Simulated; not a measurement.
Reactions of CH$_{4}$BrClSi, SMILES `Cl[SiH2]CBr`.

Program: an electronic-structure code. Geometries: PBE0-D4/def2-TZVP. ΔE: electronic, gas phase. CCSD(T)/CBS adds triple-zeta CCSD(T) − MP2 to the extrapolated MP2 energy (def2 sets, frozen cores). This one scheme is used for every species. Double bonds are as drawn, so ΔE can hold a change between cis and trans. Functionals use def2-TZVPP. B3LYP here is the variant with VWN-RPA as its local correlation; programs differ in this. def2 core potentials past Kr. For Br, Hf outer-core shells are correlated without core-valence functions, which leaves a few kJ/mol of doubt a bond. Scalar relativity is left out up to krypton. Each species was taken in one conformer, which may not be the lowest.

```csv
reaction,B3LYP-D4 (eV)
`Cl[SiH2]CBr` → `CBr` + `[SiH]Cl`,1.88
`Cl[SiH2]CBr` + `CCCCBr` → `Cl[SiH2]Br` + `CCCCCBr`,-1.12
`Cl[SiH2]CBr` + `B[SiH2]/C=C/O` → `B[SiH2]CBr` + `O/C=C/[SiH2]Cl`,-0.17
`Cl[SiH2]CBr` + H–F → `F[SiH2]CBr` + HCl,-0.40
`Cl[SiH2]CBr` → `C[SiH](Cl)Br`,-1.72
`Cl[SiH2]CBr` → `ClCBr` + `[SiH2]`,4.08
`Cl[SiH2]CBr` + `[CH3][Hf]12345678([OH])([C@H]9[C@@H]1[C@@H]2[C@@H]3[C@H]94)[C@H]1[C@@H]5[C@@H]6[C@@H]7[C@H]18` → `C[SiH2]CBr` + `[OH][Hf]12345678([Cl])([C@H]9[C@@H]1[C@@H]2[C@@H]3[C@H]94)[C@H]1[C@@H]5[C@@H]6[C@@H]7[C@H]18`,-1.15
```

Give the CCSD(T)/CBS values in the same order. (Best estimate.)

The program gave: 2.01, -1.17, -0.11, -0.34, -1.75, 4.19, -1.11 eV.

Largest T1 diagnostic: 0.014, for `[SiH2]`.

Wall-clock times of runs on species here (2 to 27 atoms): PBE0-D4/def2-TZVPP single point (18 runs), 0.15 to 8.5 s each on 2 to 11 threads, plus one NVIDIA H100 GPU for 4 of the runs; CCSD(T)/def2-TZVPP single point (18 runs), 0.25 s to 2.3 min each on 2 to 11 threads, plus one NVIDIA H100 GPU for 4 of the runs. They ran on various AMD EPYC, Arm Neoverse and Intel Xeon processors (where recorded). Some hosts and some GPUs were shared with other jobs. The program was a development build.
